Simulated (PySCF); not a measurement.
**³¹P chemical shifts**

One averaged value for each set of equivalent atoms, in vacuum, non-relativistic Hamiltonian, one conformer. Coordinates at the GFN2-xTB level; shieldings: GIAO PBE0/pcSseg-1; PySCF 2.14.0 with density-fitted response routines.

Shieldings were converted by a linear fit to measured shifts: ³¹P (scatter 18.1 ppm rms vs H3PO4, solution or neat liquid). Occasional misses reach two or three times the rms, and more in compound classes unlike the fitted ones.

(1) Give the ³¹P shifts of `C=Cc1pcc(F)c(C)p1`, `C[P@H](=S)CC#N`, `FC1=Cc2ccccc2[P@@H]1=S`.

(2) Order these by ³¹P shift, lowest first.
A. CC1=C(F)[P@@]1(=O)CO
B. CN(C)P(C)C
C. C#CC[P@@H](=S)c1ccsc1
D. CCN(P)CC

Results:

(1) 
| compound | environment | δ (ppm) |
| --- | --- | --- |
| [CH2:1]=[CH:2][c:3]1[p:4][cH:5][c:6]([F:7])[c:8]([CH3:9])[p:10]1 | P10: phosphorus bonded to 2 C, in a 6-membered ring | 247.8 |
| [CH2:1]=[CH:2][c:3]1[p:4][cH:5][c:6]([F:7])[c:8]([CH3:9])[p:10]1 | P4: phosphorus bonded to 2 C, in a 6-membered ring | 223.6 |
| C[P@H](=S)CC#N | phosphorus bonded to 2 C, S, H | 0.6 |
| FC1=Cc2ccccc2[P@@H]1=S | phosphorus bonded to 2 C, S, H, in a 5-membered ring | -9.8 |

(2) D (-67.4 ppm, phosphorus bonded to N, 2 H), A (-40.6 ppm, phosphorus bonded to 3 C, O, in a 3-membered ring), C (0.0 ppm, phosphorus bonded to 2 C, S, H), B (37.1 ppm, phosphorus bonded to 2 C, N).

Time and hardware: 7 timed runs behind this (PBE0/pcSseg-1 NMR shielding; inputs of 12 to 18 atoms) needed 17 s to 1.9 min of wall time each (median 45 s), on one thread of various Arm Neoverse processors (where recorded). Some hosts were shared, so the times are rough.
